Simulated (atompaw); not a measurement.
## Scattering properties, PAW (atompaw) potential for Np (Z = 93)

atompaw 4.2.0.5 input, output lines left out:

```
Np 93
GGA-PBE scalarrelativistic loggrid 2001 logderivrange -5 5 251
7 7 6 5 0 0
7 1 0
6 2 0
5 3 5
0 0 0
c
c
c
c
c
v
v
c
c
c
c
v
v
c
c
c
v
c
v
3
3.00 2.85 2.90 2.05
n
n
y
2.55
n
y
0.55
n
bloechl sinc
4 -0.5 troulliermartins
```

The phase is arctan(r·u′/u) with u = r·R(r), unwrapped; energies in Ry, scanned from -5 to 5 Ry. A pole is an energy at which the radial function vanishes at the test radius. The pseudo phase is shifted by a multiple of π to meet the all-electron one at the reference energy, and phase errors are pseudo minus all-electron; the curves can meet again beyond the range given. Levels narrower than the energy grid can be missing from the lists of poles.

```csv
channel,radius (bohr),reference energy (Ry),"poles, all-electron","poles, pseudo",unbroken range about the reference energy with phases within 0.05 rad,phase error 1 Ry above the reference energy (rad)
s,3.02,-0.28,"-3.41, 2.48","-3.41, 2.17",below 2.6,-0.011
p,3.02,-0.07,"-1.37, 4.28","-1.37, 3.87",below 4.5,-0.006
d,3.02,-0.11,0.97,0.97,the whole range,-0.000
f,3.02,-0.10,"0.02, 4.01","0.02, 4.37",below 1.8,+0.000
```

Phases in the s channel:

```tsv
E (Ry)	all-electron	pseudo
-5.00	1.400	1.399
-4.52	1.384	1.383
-4.04	1.354	1.354
-3.56	0.943	0.941
-3.08	-1.735	-1.736
-2.60	-1.782	-1.783
-2.12	-1.822	-1.823
-1.64	-1.875	-1.875
-1.16	-1.959	-1.960
-0.68	-2.129	-2.130
-0.20	-2.611	-2.611
0.28	-3.761	-3.769
0.76	-4.336	-4.348
1.24	-4.531	-4.546
1.72	-4.626	-4.646
2.20	-4.685	-4.716
2.68	-4.729	-4.784
3.16	-4.767	-4.891
3.64	-4.805	-5.386
4.12	-4.849	-7.533
4.60	-4.908	-7.757
```

Run time: the atompaw run behind this needed 65 s of wall time on one thread (processor not recorded).
